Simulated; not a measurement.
## Reading a saddle point

A first-order saddle point of CH$_{7}$NSSi, singlet, PBE0-D4/def2-TZVP, with one imaginary mode of 1348i cm⁻¹:

```tsv
atom	x (Å)	y (Å)	z (Å)
Si1	-0.4921	0.2786	-0.4097
N2	1.2957	0.7073	-0.3565
S3	-0.2524	-0.5094	-2.3003
H4	1.1018	0.1098	-1.5373
H5	-1.2344	1.5603	-0.2581
C6	-0.8929	-0.8395	1.0226
H7	1.8904	0.2335	0.3135
H8	1.5479	1.6873	-0.4090
H9	-0.7865	-0.3204	1.9792
H10	-0.2508	-1.7235	1.0173
H11	-1.9269	-1.1842	0.9383
```

Computed with an electronic-structure code (basis: def2-TZVPP and def2-QZVPP); correlated methods freeze the cores. Extrapolation: Hartree–Fock as exp(−7.88 √X), correlation as X^−2.97.

(1) Which contacts change along the imaginary mode, and what lies on either side? (A judgement: the text doesn't fix the answer.)

(2) Which side is lower, and how far does the saddle lie above each? (To be estimated.)

The T1 diagnostic stays at or below 0.012.

Results:

(1) By the calculation: The step is CH₇NSSi ([CH3][SiH]([NH2])[SH]) → CH₄SSi ([CH3][SiH][S]) + NH₃ (still joined by a long Si–N bond), with the molecules in contact on both sides. Shortening one way: N2–H4; lengthening the same way: Si1–N2, S3–H4.
```tsv
pair	one side (Å)	saddle (Å)	other side (Å)
N2–H4	3.41	1.34	1.02
Si1–N2	1.71	1.84	1.97
S3–H4	1.34	1.67	3.18
```

(2) By the calculation: The side with Si1–N2, S3–H4 short is lower by 0.508 eV; the saddle lies 1.234 eV above it and 0.726 eV above the other (CCSD(T) at an estimated basis limit (MP2 extrapolated from triple and quadruple zeta, plus CCSD(T) − MP2 in triple zeta); electronic energies).

Labels in which every atom is bracketed show which atoms are joined, not bond orders.

For scale, one of the runs: CCSD(T)/def2-TZVPP, 244 basis functions, launched by `dft run in.yaml --threads 4 --pin off --events-out ev --progress --plain --max-ram 9574MiB`. Time: 24 s of wall clock on 4 CPU threads of an Intel Xeon 6975P-C; the host was shared. Peak host memory: 5 GiB.
